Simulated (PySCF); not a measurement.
`[H]/N=C\C#CC(F)=C(F)F` in a uniform electric field

Species: C5H2F3N.
Geometry (GFN2-xTB, Å), atoms numbered from 1 in this order:
```xyz
11
C5H2F3N angstrom
N     -2.9863    0.9950    0.2256
C     -2.4389   -0.1386    0.2107
C     -1.0505   -0.4034    0.1007
C      0.1521   -0.4923   -0.0003
C      1.5349   -0.7110   -0.1136
F      1.9650   -1.9863   -0.1160
C      2.4309    0.2784   -0.2189
F      3.7366    0.1274   -0.3258
F      2.0925    1.5578   -0.2273
H     -2.3507    1.7883    0.1501
H     -3.0803   -1.0126    0.2888
```

Level: B3LYP/def2-SVPD (PySCF); nuclei fixed, core orbitals frozen in the response. Permanent dipole (0.886, 0.014, -0.075) D (1 au = 2.5417 D). Static polarisability (au):

```
x   130.11  -5.08  -7.49
y    -5.08  66.63  -0.28
z    -7.49  -0.28  41.86
```

Only the terms in μ and α are kept: μ(F) = μ + αF and ΔE = −μ·F − ½ F·αF.

(1) What do fields of 0.514 V/Å (0.01 au) along the six axis directions do?

(2) For the field (0.0020, -0.0010, -0.0080) au, what is the induced dipole, and what angle does it make with the field?

(3) Which field along μ doubles the dipole in that direction (linear response)?

(4) What field makes μF equal to kT at 298 K?

(5) A unit point charge sits 9 Å away. Estimate the induction energy −αe²/2R⁴ with the mean polarisability, treating the molecule as a point.

Answers

(1) 
```tsv
field along	induced x (D)	induced y (D)	induced z (D)	total size (D)	−μ·F (kJ/mol)	−½F·αF (kJ/mol)
+x	3.307	-0.129	-0.190	4.203	-9.152	-17.080
−x	-3.307	0.129	0.190	2.428	+9.152	-17.080
+y	-0.129	1.694	-0.007	1.870	-0.145	-8.747
−y	0.129	-1.694	0.007	1.964	+0.145	-8.747
+z	-0.190	-0.007	1.064	1.209	+0.775	-5.495
−z	0.190	0.007	-1.064	1.567	-0.775	-5.495
```

(2) αF = (0.827, -0.189, -0.889) D, at 28.7° to the field. The polarisability along this direction, F·αF/F², is 51.04 au, against a mean of 79.53 au.

(3) The polarisability along the dipole is 130.57 au, so F = 0.3499 au / 130.57 au = 0.0027 au = 0.14 V/Å; higher-order terms are ignored.

(4) kT = 0.9437 × 10⁻³ Eh, so F = 0.0027 au = 13.9 MV/cm.

(5) R = 17.01 bohr, so the energy is −79.5/(2 × 17.01⁴) Eh = -1.25 kJ/mol. The charge–dipole term at its most favourable orientation, −μe/R², is -3.18 kJ/mol.

Geometry: GFN2-xTB; no solvent, vibrations or thermal averaging.

Time and hardware: the TDDFT B3LYP/def2-SVPD run behind this (11 atoms in its input) needed 53 s (wall time) on one thread of Arm Neoverse N1, with a peak memory of 0.82 GiB. The host was shared, so the time is rough.
